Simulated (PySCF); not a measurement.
Several orderings of computed values.

Each SMILES stands for a single optimised conformer of the isolated species, non-relativistic unless stated; the electronic structure was computed with PySCF and density fitting.

Dipoles, sizes and rotational constants follow the conformer. The torsions of the flexible species, by atom-mapped SMILES:
- `[CH2:1]=[C:2]1[C:3]([NH:4][C:5]=[O:6])=[C:7]1[O:8][CH:9]=[O:10]`: C2–C3–N4–C5 0°, C3–N4–C5–O6 0°, C3–C7–O8–C9 0°, C7–O8–C9–O10 0°
- `[CH2:1]=[N:2][C:3](=[CH2:4])[CH2:5][CH2:6][F:7]`: C1–N2–C3–C4 -51°, N2–C3–C5–C6 63°, C3–C5–C6–F7 -178°
- `[CH3:1][CH2:2][CH-:3][C:4]1[CH:5]=[CH:6][C@H:7]1[CH3:8]`: C1–C2–C3–C4 102°, C2–C3–C4–C5 -179°
- `[H]/[C:1]=[CH:2]\[S:3][Si@H:4]([PH2:5])[CH2:6][CH3:7]`: C1–C2–S3–Si4 -2°, C2–S3–Si4–P5 -37°, S3–Si4–C6–C7 -54°, H–P5–Si4–S3 -134°, H–P5–Si4–S3 -41°
- `[CH2:1]=[C:2]1[C:3]([NH:4][CH:5]=[O:6])=[C:7]1[O:8][C:9]=[O:10]`: C2–C3–N4–C5 -1°, C3–N4–C5–O6 0°, C3–C7–O8–C9 0°, C7–O8–C9–O10 0°

The conformers of `F[C@H]1CN[SiH]C1` [doublet state] aren't listed.

Question: Rank by smallest rotational constant, lowest first (GFN2-xTB).
A. `[H]/[C]=C\S[Si@H](P)CC` [radical]
B. `C=NC(=C)CCF`
C. `CC1=CC=C(C)[P-]1`
D. `N#C[C@@H]1[CH]C1` [radical]
E. `C=C1C(N[C]=O)=C1OC=O` [radical]
F. `CC[CH-][C]1C=C[C@H]1C` [radical]

Answer: E (0.670 GHz), A (0.733 GHz), F (1.103 GHz), B (1.191 GHz), C (1.304 GHz), D (3.400 GHz).

Q: Give the two extremes of that set in cm⁻¹.

A: `C=C1C(N[C]=O)=C1OC=O` [doublet state]: 0.0224 cm⁻¹; `N#C[C@@H]1[CH]C1` [doublet state]: 0.1134 cm⁻¹.

Question: Rank by isotropic g value, highest first (unrestricted B3LYP/pcH-1, mean-field spin–orbit at GFN2-xTB geometries).
A. `CC[CH-][C]1C=C[C@H]1C` [radical]
B. `F[C@H]1CN[SiH]C1` [radical]
C. `[H]/[C]=C\S[Si@H](P)CC` [radical]
D. `C=C1C(NC=O)=C1O[C]=O` [radical]

Answer: B (2.00270), A (2.00256), C (2.00182), D (2.00129).

Time and hardware: 8 timed runs behind this (inputs of 9 to 20 atoms) took 20 s to 2.4 min of wall time each (median 90 s), on one thread of various Arm Neoverse and Intel Xeon processors (where recorded). Some hosts were shared with other jobs.
